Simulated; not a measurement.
Results of a calculation; reference values are marked as such.
Cn, 112 electrons, occupied as [Hg] 5f14 6p4 6d10 7s2 6f2 (a chosen configuration; the ground configuration is not known).

Level of theory: scalar-relativistic Kohn-Sham, SCAN, spin-polarised, spherical densities, finite nucleus; open shells are filled with parallel spins first (spin-orbit coupling, left out, can overturn this in heavy ions); meta-GGA in the generalised Kohn-Sham scheme; Fermi nuclear charge, rms radius 6.07 fm (estimated from 0.836 A^(1/3) + 0.57 fm) (a radial shooting solver on a logarithmic mesh with Libxc functionals).

Energy parts (hartree):
total: -46910.8684
kinetic: 62081.6633
electron-nucleus: -124937.1569
Hartree: 16627.0672
exchange-correlation: -682.4420

Orbitals (lengths in bohr, moments of r in powers of bohr; r(90%) holds 90 % of the orbital's charge):
| orbital | occ. | eigenvalue (hartree) | <r^4> | r(90%) | <r> |
|---|---|---|---|---|---|
| 1s up | 1 | -7068.923 | 6.225e-08 | 0.0187 | 0.009808 |
| 1s down | 1 | -7068.916 | 6.225e-08 | 0.0187 | 0.009808 |
| 2s up | 1 | -1441.258 | 7.564e-06 | 0.0652 | 0.04117 |
| 2s down | 1 | -1441.252 | 7.564e-06 | 0.0652 | 0.04117 |
| 2p up | 3 | -1082.928 | 9.215e-06 | 0.0684 | 0.04155 |
| 2p down | 3 | -1082.921 | 9.215e-06 | 0.0684 | 0.04155 |
| 3s up | 1 | -387.3702 | 0.0002694 | 0.159 | 0.1075 |
| 3s down | 1 | -387.3630 | 0.0002694 | 0.159 | 0.1075 |
| 3p up | 3 | -291.5830 | 0.0004014 | 0.176 | 0.1172 |
| 3p down | 3 | -291.5761 | 0.0004014 | 0.176 | 0.1172 |
| 3d up | 5 | -233.2352 | 0.0003253 | 0.167 | 0.1083 |
| 3d down | 5 | -233.2280 | 0.0003253 | 0.167 | 0.1083 |
| 4s up | 1 | -111.4036 | 0.005030 | 0.328 | 0.2294 |
| 4s down | 1 | -111.3952 | 0.005030 | 0.328 | 0.2294 |
| 4p up | 3 | -80.37601 | 0.008179 | 0.371 | 0.2574 |
| 4p down | 3 | -80.36991 | 0.008178 | 0.371 | 0.2574 |
| 4d up | 5 | -58.08118 | 0.009998 | 0.391 | 0.2661 |
| 4d down | 5 | -58.07327 | 0.009996 | 0.391 | 0.2661 |
| 4f up | 7 | -37.42811 | 0.009121 | 0.384 | 0.2528 |
| 4f down | 7 | -37.41891 | 0.009120 | 0.384 | 0.2528 |
| 5s up | 1 | -29.38679 | 0.07325 | 0.637 | 0.4539 |
| 5s down | 1 | -29.37743 | 0.07355 | 0.638 | 0.4542 |
| 5p down | 3 | -19.12197 | 0.1335 | 0.741 | 0.5246 |
| 5p up | 3 | -19.11532 | 0.1327 | 0.740 | 0.5239 |
| 5d down | 5 | -10.99135 | 0.2287 | 0.851 | 0.5912 |
| 5d up | 5 | -10.98220 | 0.2274 | 0.849 | 0.5905 |
| 6s down | 1 | -5.84046 | 1.265 | 1.30 | 0.9256 |
| 6s up | 1 | -5.81377 | 1.287 | 1.31 | 0.9286 |
| 5f up | 7 | -3.54853 | 0.5556 | 1.06 | 0.7058 |
| 5f down | 7 | -3.54039 | 0.5529 | 1.06 | 0.7053 |
| 6p up | 3 | -3.07282 | 3.141 | 1.63 | 1.152 |
| 6p down | 1 | -3.05039 | 3.079 | 1.62 | 1.145 |
| 6d up | 5 | -0.99196 | 12.36 | 2.31 | 1.564 |
| 6d down | 5 | -0.94436 | 13.14 | 2.35 | 1.582 |
| 7s up | 1 | -0.86390 | 40.35 | 3.10 | 2.170 |
| 7s down | 1 | -0.84531 | 42.07 | 3.13 | 2.202 |
| 6f up | 2 | -0.02192 | 26140 | 15.9 | 10.54 |

The highest occupied level is 6f up at -0.597 eV. The density falls to 0.001 e/bohr^3 at r = 3.90 bohr.

The run behind this needed 0.41 s (wall time) on one thread (processor not recorded).
